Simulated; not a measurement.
Fl, configuration [Rn] 5f14 6d10 7s2 7p2 (a chosen configuration; the ground configuration is not known). Method: Dirac Kohn-Sham, BP86, spin-unpolarised, spherical densities, finite nucleus; open shells are shared between the two j in proportion to 2j + 1; Fermi nuclear charge, rms radius 6.1 fm (estimated from 0.836 A^(1/3) + 0.57 fm); computed with a radial shooting solver on a logarithmic mesh with Libxc functionals. Some entries of the table are withheld. Estimate them.

orbital,occ.,eigenvalue (Ry),<r> (bohr)
1s1/2,2,-14768.58,(1)
2s1/2,2,-3027.239,0.03886
2p1/2,2,-2957.503,0.02991
2p3/2,4,-2074.295,0.04369
3s1/2,2,-814.4763,0.1034
3p1/2,2,-778.6278,(2)
3p3/2,4,-564.4663,(3)
3d3/2,4,-506.6371,0.1020
3d5/2,6,-470.9236,0.1085
4s1/2,2,-234.7204,0.2219
4p1/2,2,-216.7798,0.2170
4p3/2,4,-155.4222,0.2615
4d3/2,4,-127.1855,0.2527
4d5/2,6,-117.4796,0.2643
4f5/2,6,(4),(5)
4f7/2,8,(6),(7)
5s1/2,2,-61.99025,0.4378
5p1/2,2,-53.83681,0.4436
5p3/2,4,-36.05331,0.5302
5d3/2,4,-24.09246,0.5583
5d5/2,6,-21.60730,0.5836
6s1/2,2,-11.80830,0.8861
6p1/2,2,-8.78553,0.9399
5f5/2,6,(8),0.6667
5f7/2,8,(9),0.6825
6p3/2,4,-4.92275,1.167
6d3/2,4,-1.44149,1.488
7s1/2,2,-1.12906,2.180
6d5/2,6,-1.12422,1.602
7p1/2,0.666667,-0.49813,2.707
7p3/2,1.33333,-0.19750,3.961

Answer. 
(1) 1s1/2 <r> (bohr): 0.009487
(2) 3p1/2 <r> (bohr): 0.09523
(3) 3p3/2 <r> (bohr): 0.1198
(4) 4f5/2 eigenvalue (Ry): -80.48218
(5) 4f5/2 <r> (bohr): 0.2434
(6) 4f7/2 eigenvalue (Ry): -77.61024
(7) 4f7/2 <r> (bohr): 0.2488
(8) 5f5/2 eigenvalue (Ry): -7.42571
(9) 5f7/2 eigenvalue (Ry): -6.88395

The calculation behind this took 0.25 s on one thread (processor not recorded).
